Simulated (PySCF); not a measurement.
Predicted microwave data (PySCF, PBE0-D3(BJ)/def2-SVP geometry optimisation, gas phase) for one isomer of C4H3F3O2:

| Item | Value |
| --- | --- |
| Rotational constants | A = 2707, B = 1434, C = 1160 MHz |
| Dipole components | \|μa\| = 1.50 D, \|μb\| = 1.11 D, \|μc\| = 0.52 D |
| Inertial defect | -103.33 u·Å² |
| κ | -0.65 |

Question: Which candidate fits, each taken in the one conformer that was computed?
A. `O=C1CO[C@@H]1C(F)(F)F`
B. `[CH3:1][O:2][C:3](=[O:4])[C:5]([F:6])=[C:7]([F:8])[F:9]` with C1–O2–C3–O4 0°, O2–C3–C5–F6 -1°

Answer: A. It is O=C1CO[C@@H]1C(F)(F)F, an asymmetric top, point group C1. The candidates at the same level (rigid rotor, commonest isotopes):

```json
{"SMILES": "O=C1CO[C@@H]1C(F)(F)F", "A (MHz)": "2707", "B (MHz)": "1434", "C (MHz)": "1160", "μa (D)": "1.50", "μb (D)": "1.11", "μc (D)": "0.52", "Δ (u·Å²)": "-103.33", "point group": "C1", "rotor": "asymmetric top"}
{"SMILES": "COC(=O)C(F)=C(F)F", "A (MHz)": "3343", "B (MHz)": "1052", "C (MHz)": "804.1", "μa (D)": "1.22", "μb (D)": "0.54", "μc (D)": "0.00", "Δ (u·Å²)": "-3.23", "point group": "Cs", "rotor": "asymmetric top"}
```

`COC(=O)C(F)=C(F)F` has C 31 % too low. No structure here is proved a minimum.

Time and hardware: of two timed runs behind this (PBE0-D3(BJ)/def2-SVP geometry optimisation; inputs of 12 atoms), the shorter took 69 s of wall time and the longer 74 s, on one thread (processor not recorded).
